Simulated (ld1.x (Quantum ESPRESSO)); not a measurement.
**Logarithmic derivatives: gadolinium (Gd), TM**

* Element: gadolinium
* Generator: ld1.x (Quantum ESPRESSO) 7.5
* Type: norm-conserving Troullier–Martins (Kleinman–Bylander form)
* Functional: Wu–Cohen
* Relativity: scalar-relativistic
* Frozen core: [Kr]
* Valence charge: 28
* Reference configuration: 4d10 4f8 5s2 5p6 5d0 6s2 6p0
* Partial waves: 5p (bound): rc 2.35 bohr; 4d (bound): rc 0.95 bohr; 4f (bound): rc 0.95 bohr; 5s (bound): rc 1.35 bohr
* Local potential: the s channel
* Core correction: Bessel-smoothed model core inside 0.60 bohr

Occupied shells without a wave of their own: 6s. They enter only through the test configuration that unscreens the potential, and ld1.x also counts them in the model core charge.

The phase is arctan(r·u′/u) with u = r·R(r), unwrapped; energies in Ry, scanned from -12 to 5 Ry. A pole is an energy at which the radial function vanishes at the test radius. The pseudo phase is shifted by a multiple of π to meet the all-electron one at the reference energy, and phase errors are pseudo minus all-electron; the curves can meet again beyond the range given. Levels narrower than the energy grid can be missing from the lists of poles.

```tsv
channel	radius (bohr)	reference energy (Ry)	poles, all-electron	poles, pseudo	unbroken range about the reference energy with phases within 0.05 rad	phase error 1 Ry above the reference energy (rad)
s	2.55	-3.39	-3.21, 4.63	-3.21, 4.38	below 0.5	-0.000
p	2.55	-1.79	-1.36	-1.36	below 1.2	-0.002
d	2.55	-10.35	1.35	1.94	below -0.9	+0.000
f	2.55	-0.22	-0.14, 4.77	-0.14	below 1.6	+0.006
```

ld1.x takes every shell without a wave as core, so the model core holds the 6s electrons as well and exchange and correlation see them twice. This cancels in the reference configuration, but the file is broken for other ones, and its errors say nothing about a proper core correction.

Phases in the p channel:

```csv
E (Ry),all-electron,pseudo
-12.00,1.452,1.452
-11.52,1.450,1.450
-11.04,1.447,1.447
-10.56,1.444,1.444
-10.08,1.440,1.440
-9.60,1.437,1.437
-9.12,1.433,1.433
-8.64,1.428,1.428
-8.16,1.423,1.423
-7.68,1.418,1.418
-7.20,1.412,1.411
-6.72,1.405,1.405
-6.24,1.396,1.396
-5.76,1.387,1.387
-5.28,1.375,1.375
-4.80,1.361,1.361
-4.32,1.342,1.342
-3.84,1.316,1.316
-3.36,1.276,1.275
-2.88,1.198,1.197
-2.40,0.957,0.954
-1.92,-0.848,-0.848
-1.44,-1.537,-1.538
-0.96,-1.674,-1.676
-0.48,-1.749,-1.752
0.00,-1.815,-1.822
0.48,-1.894,-1.906
0.96,-2.010,-2.037
1.44,-2.225,-2.299
1.92,-2.721,-2.935
2.40,-3.602,-3.827
2.88,-4.149,-4.256
3.36,-4.381,-4.440
3.84,-4.498,-4.537
4.32,-4.569,-4.599
4.80,-4.618,-4.642
```

The calculation behind this needed 3.6 s of wall time on one thread (processor not recorded).
